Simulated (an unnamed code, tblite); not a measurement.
Cost and result up the ladder for CoCl tetraazaporphyrin (C16H8ClCoN8) (34 atoms). The state is a singlet with charge 0. Geometry: PBE-D4/def2-SVP.

Cartesian coordinates in Å:
```
C -0.2947 -0.9952 -4.0539
C 0.8156 -1.7201 -3.7267
C 1.0905 -1.4570 -2.3224
N 2.0995 -2.0243 -1.6784
C 2.3269 -1.7699 -0.3984
C 3.4253 -2.3806 0.3346
C 3.3504 -1.9163 1.6168
C 2.2062 -1.0196 1.6729
N 1.8396 -0.4058 2.7881
C 0.7924 0.4050 2.8131
C 0.3669 1.0915 4.0232
C -0.7421 1.8181 3.6953
C -0.9995 1.5784 2.2836
N -2.0252 2.1235 1.6467
C -2.2386 1.8878 0.3608
C -3.3585 2.4698 -0.3630
C -3.2843 2.0045 -1.6449
C -2.1190 1.1359 -1.7101
N -1.7677 0.5017 -2.8187
C -0.7030 -0.2857 -2.8512
N 0.1695 -0.5585 -1.8118
N -1.4780 1.0976 -0.4838
N -0.0372 0.7353 1.7553
N 1.6094 -0.9220 0.4277
H -0.8271 -0.9119 -5.0075
H 1.4302 -2.3856 -4.3422
H 4.1394 -3.0725 -0.1247
H 3.9873 -2.1285 2.4823
H 0.8904 0.9961 4.9805
H -1.3646 2.4733 4.3141
H -4.0831 3.1476 0.1009
H -3.9323 2.2019 -2.5056
Co -0.0103 -0.0137 0.0044
Cl -1.2741 -1.7009 0.5430
```

The unnamed code on 2 threads of AMD EPYC 7R13 on a shared host and a share (18 GiB) of an NVIDIA H100 80GB HBM3; xTB runs through tblite. Times are rough, summed over both states, and most runs start from the orbitals of an earlier one. No level here is sound enough to serve as a yardstick. The other state is a doublet.

The xTB rows come from tblite. Single mean-field runs in def2-TZVP are fitted with def2-universal-jkfit. HOMO above LUMO, or a gap near zero within one spin, warns that the state may not be the lowest or that an electron is smeared out.

Run but left out: LDA (SPW92)/def2-TZVP (charge +1 doublet: an occupied level 0.03 eV above an empty one); r2SCANh-D4/def2-TZVP, PBE0-D4/def2-TZVP (charge +1 doublet: ⟨S²⟩ 1.06 to 1.20, where a pure state has 0.75).

Raw xTB energies of ions are shifted by several eV.

```csv
level,functions,wall time,vertical IE (eV),remarks
GFN2-xTB,122,–,12.39,–
GFN1-xTB,130,–,13.21,–
PBE-D4/def2-TZVP (with forces),874,35 s,7.64,"gap within one spin near zero (+1 doublet), restricted SCF unstable in HF (singlet)"
r2SCAN-D4/def2-TZVP,874,65 s,7.58,"restricted SCF unstable in HF (singlet), spin-contaminated (⟨S²⟩ 1.05) (+1 doublet)"
```
